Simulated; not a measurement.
Reactions of `C=C[Si](O)(O)[SiH3]`.

Gas-phase electronic energies from the program, PBE0-D4/def2-TZVP geometries. CCSD(T)/CBS adds triple-zeta CCSD(T) − MP2 to the extrapolated MP2 energy (def2 sets, frozen cores). This one scheme is used for every species. DFT in def2-TZVPP. B3LYP here is the variant with VWN-RPA as its local correlation; programs differ in this. For Br, Ga outer-core shells are correlated without core-valence functions, which leaves a few kJ/mol of doubt a bond. Scalar relativity is left out up to krypton. One conformer a species, not always the lowest.

```csv
reaction,r2SCAN-D4 (eV),B3LYP-D4 (eV),CCSD/CBS(def2) (eV)
`C=C[Si](O)(O)[SiH3]` + `N[SiH](Cl)Br` → `O[Si](O)([SiH3])Br` + `C=C[SiH](N)Cl`,-0.18,-0.19,-0.19
`C=C[Si](O)(O)[SiH3]` + `N=C(F)O[SiH3]` → `N=C([SiH3])O[SiH3]` + `C=C[Si](O)(O)F`,-2.14,-2.21,-2.37
`C=C[Si](O)(O)[SiH3]` + H₂O → `C=C[Si](O)(O)O` + SiH₄,-1.32,-1.31,-1.35
`C=C[Si](O)(O)[SiH3]` + `COBF` → `FBOC[SiH3]` + `C=C[SiH](O)O`,0.15,0.13,0.07
`C=C[Si](O)(O)[SiH3]` + H–F → `O[Si](O)(F)[SiH3]` + ethylene,-1.62,-1.60,-1.61
`C=C[Si](O)(O)[SiH3]` + `[CH3][Ga]([CH3])[OH]` → `[CH3][Ga]([CH3])[O][SiH3]` + `C=C[SiH](O)O`,-1.11,-1.16,-1.23
`C=C[Si](O)(O)[SiH3]` + SiH₄ → `C=C[Si](O)([SiH3])[SiH3]` + H₂O,1.15,1.17,1.19
`C=C[Si](O)(O)[SiH3]` + `PS` → `C=C[Si](O)(O)S` + `[SiH3]P`,-0.97,-0.90,-0.97
`C=C[Si](O)(O)[SiH3]` + NH₃ → `C=C[Si](N)(O)O` + SiH₄,-0.78,-0.79,-0.84
`C=C[Si](O)(O)[SiH3]` + `O[SiH2]S` → `[SiH3]O[SiH2]S` + `C=C[SiH](O)O`,-1.07,-1.14,-1.21
```

Question: Give the CCSD(T)/CBS values in the same order. (An estimate is asked.)

Answer: Computed: -0.19, -2.35, -1.31, 0.09, -1.56, -1.18, 1.16, -0.97, -0.81, -1.16 eV.

Largest T1 diagnostic: 0.014, for `N=C([SiH3])O[SiH3]`.

Wall times of runs on species here (2 to 16 atoms): PBE0-D4/def2-TZVPP single point (26 runs), 0.15 to 7.5 s each on 2 to 4 threads, plus one NVIDIA H100 GPU for 5 of the runs; PBE0-D4/def2-TZVP vibrational analysis (21 runs), 0.8 s to 3.7 min each on 2 to 4 threads, plus one NVIDIA H100 GPU for 2 of the runs. They ran on various AMD EPYC, Arm Neoverse and Intel Xeon processors (where recorded). Some hosts and some GPUs were shared, so the times are rough. The program was a development build.
